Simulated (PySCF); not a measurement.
Several orderings of computed values.

Species are written as SMILES; each is one conformer at its optimised geometry, gas phase, non-relativistic unless stated; the electronic structure was computed with PySCF and density fitting.

The conformers computed, where there is a choice (atom-mapped SMILES and torsion angles):
- `[CH2:1][C:2]#[C:3][CH2:4][S:5][CH:6]=[CH2:7]`: C3–C4–S5–C6 60°, C4–S5–C6–C7 175°
- `[CH3:1][CH:2][O:3][SiH2:4][O:5][CH:6]1[CH2:7][CH2:8]1`: C1–C2–O3–Si4 3°, C2–O3–Si4–O5 -172°, O3–Si4–O5–C6 -63°, Si4–O5–C6–C7 -90°
- `[CH3:1][CH2:2]/[C:3](=[C:4]/[O:5][CH3:6])[O:7][SiH3:8]`: C1–C2–C3–C4 87°, C3–C4–O5–C6 -34°, C2–C3–O7–Si8 37°
- `[CH3:1][O:2][C:3]([CH3:4])[CH2:5][SiH2:6][CH:7]=[O:8]`: C1–O2–C3–C4 -18°, O2–C3–C5–Si6 -100°, C3–C5–Si6–C7 35°, C5–Si6–C7–O8 -53°
- `[CH3:1][O:2][C@H:3]([CH3:4])[CH2:5][SiH:6][CH:7]=[O:8]`: C1–O2–C3–C4 -87°, O2–C3–C5–Si6 -31°, C3–C5–Si6–C7 -62°, C5–Si6–C7–O8 5°
- `[CH3:1][CH2:2][O:3][SiH:4][O:5][CH:6]1[CH2:7][CH2:8]1`: C1–C2–O3–Si4 61°, C2–O3–Si4–O5 179°, O3–Si4–O5–C6 25°, Si4–O5–C6–C7 115°

The conformers of `[SiH3]OC[C@H]1[CH]COC1` [doublet state], `[CH2]C[C@@]1(C)CO[SiH2]O1` [doublet state] and `C[Si@@H]1CC[SiH2][N]1` [doublet state] aren't listed.

Question: Rank by smallest rotational constant, lowest first (GFN2-xTB).
A. `CC/C(=[C]/OC)O[SiH3]` [radical]
B. `C[CH]O[SiH2]OC1CC1` [radical]
C. `[CH2]C#CCSC=C` [radical]
D. `CO[C](C)C[SiH2]C=O` [radical]

Answer: B (0.677 GHz), A (0.834 GHz), C (0.973 GHz), D (1.097 GHz).

Question: Give the two extremes of that set in cm⁻¹.

Answer: `C[CH]O[SiH2]OC1CC1` [doublet state]: 0.0226 cm⁻¹; `CO[C](C)C[SiH2]C=O` [doublet state]: 0.0366 cm⁻¹.

Question: Rank by isotropic g value, highest first (unrestricted B3LYP/pcH-1, mean-field spin–orbit at GFN2-xTB geometries).
A. `[CH2]C#CCSC=C` [radical]
B. `C[CH]O[SiH2]OC1CC1` [radical]
C. `CCO[SiH]OC1CC1` [radical]
D. `[SiH](C=O)C[C@H](OC)C` [radical]
E. `[CH2]C[C@@]1(C)CO[SiH2]O1` [radical]
F. `C1C[SiH2][N][Si@@H]1C` [radical]
G. `CO[C](C)C[SiH2]C=O` [radical]
H. `[SiH3]OC[C@H]1[CH]COC1` [radical]

Answer: F (2.00949), D (2.00358), G (2.00323), B (2.00311), A (2.00279), E (2.00269), H (2.00257), C (2.00224).

Timing: 9 timed runs behind this (inputs of 14 to 19 atoms) took 56 s to 3.6 min of wall time each (median 2.3 min), on one thread of various Arm Neoverse and Intel Xeon processors. The hosts were shared, so the times are rough.
